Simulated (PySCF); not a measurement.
Consider bromobis(methylthio)borane, `CSB(Br)SC` (C2H6BBrS2). Coordinates in Å; atoms count from 1 in this order:
```
C     2.7915   -0.0714    0.5558
S     1.7466    0.2163   -0.8969
B     0.0626    0.0602   -0.2956
Br   -0.3319   -0.3526    1.5455
S    -1.2315    0.3100   -1.5144
C    -2.7811    0.0821   -0.6025
H     2.6408   -1.0827    0.9551
H     3.8284    0.0352    0.2116
H     2.5886    0.6686    1.3407
H    -2.8736    0.8187    0.2061
H    -3.5899    0.2327   -1.3292
H    -2.8467   -0.9313   -0.1860
```

These are calculated values, M06-2X/def2-TZVP in PySCF (grid level 3) at geometries from PBE0-D3(BJ)/def2-SVP. Zero-point and thermal terms (298.15 K, 1 bar) come from unscaled GFN2-xTB harmonic frequencies, with soft modes damped to free rotors in the entropy. These were taken at the GFN2-xTB minima.

Task: Rank these bonds by dissociation enthalpy, weakest first.
A. C1–H
B. C1–S2

Result: B (307 kJ/mol), A (401 kJ/mol).

Not ranked, since the method can't order them against a listed neighbour: S2–B3 (412 kJ/mol), B3–Br4 (413 kJ/mol).

Task: For S2–B3, what are ΔE (electronic) and ΔG(298 K) of the homolysis?

Result: ΔE = 421 and ΔG = 355 kJ/mol, beside ΔH = 412 kJ/mol. The radicals are `C[S]` and `CS[B]Br`.

Caveats: spin-orbit coupling is left out of the energies, which matters for open shells on the heavier atoms; atoms from Ga to Kr are treated without relativity; the order of S2–B3 and B3–Br4 is undecided: the gaps lie inside the method's error (some 10 kJ/mol, one structure a species); in free energy C1–H and S2–B3 (by 8.6 kJ/mol) differ by less than the method's error (some 10 kJ/mol), so that order is undecided.

A run of the PySCF calculation behind this (12 atoms in its input) needed 13 min of wall time on one thread of Arm Neoverse N1, with a peak memory of 0.52 GiB. The host was shared with other jobs.
